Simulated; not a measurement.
Reactions of `[AlH2][CH]1C[SiH]1S`.

Computed with an electronic-structure code on PBE0-D4/def2-TZVP structures; ΔE is electronic, products minus reactants. CBS: MP2 limit from def2 TZ/QZ plus the TZ coupled-cluster correction, frozen cores. This one scheme is used for every species. Double bonds are as drawn, so ΔE can hold a change between cis and trans. DFT in def2-TZVPP. B3LYP here is the variant with VWN-RPA as its local correlation; programs differ in this. Each species was taken in one conformer, which may not be the lowest.

```
                                                                             reaction  B3LYP-D4 (kJ/mol)  PBE-D4 (kJ/mol)  HF/CBS(def2) (kJ/mol)  ωB97M-V (kJ/mol)
`[AlH2][C@H]1C[Si@@H]1S` + `[SiH3]B[SiH3]` → `[AlH2][B]([SiH3])[SiH3]` + `S[SiH]1CC1`                 23               16                     26                27
            `[AlH2][C@H]1C[Si@@H]1S` + `N=C(N)O` → `N/C(O)=[N]\[AlH2]` + `S[SiH]1CC1`                -91              -79                   -101               -86
    `[AlH2][C@H]1C[Si@@H]1S` + `O/C=N/[SiH3]` → `[AlH2][O]/C=N\[SiH3]` + `S[SiH]1CC1`                -97              -78                   -112               -91
                    `[AlH2][C@H]1C[Si@@H]1S` + `NBN` → `N[B](N)[AlH2]` + `S[SiH]1CC1`                 61               56                     61                65
                         `[AlH2][C@H]1C[Si@@H]1S` + H₂S → `[AlH2][SH]` + `S[SiH]1CC1`                -95              -91                   -109               -94
                       `[AlH2][C@H]1C[Si@@H]1S` + CH₃OH → `C[O][AlH2]` + `S[SiH]1CC1`               -117             -102                   -133              -113
```

Q: Give the CCSD(T)/CBS values in the same order. (Best estimate.)

A: Computed: 26, -81, -91, 65, -93, -109 kJ/mol.

Largest T1 diagnostic: 0.015, for `[AlH2][B]([SiH3])[SiH3]`.

Wall times of runs on species here (3 to 12 atoms): PBE-D4/def2-TZVPP single point (14 runs), 0.2 to 4.9 s each; PBE0-D4/def2-TZVPP single point (14 runs), 0.25 to 5.5 s each; B97M-V/def2-TZVPP single point (11 runs), 0.55 to 12 s each; wB97M-V/def2-TZVPP single point (14 runs), 0.7 to 20 s each; CCSD(T)/def2-TZVPP single point (14 runs), 0.3 s to 3.8 min each; PBE0-D4/def2-TZVP vibrational analysis (11 runs), 2.9 s to 3.9 min each. They ran on 2 to 4 threads of various AMD EPYC, Arm Neoverse and Intel Xeon processors (where recorded). Some hosts were shared, and the program was a development build.
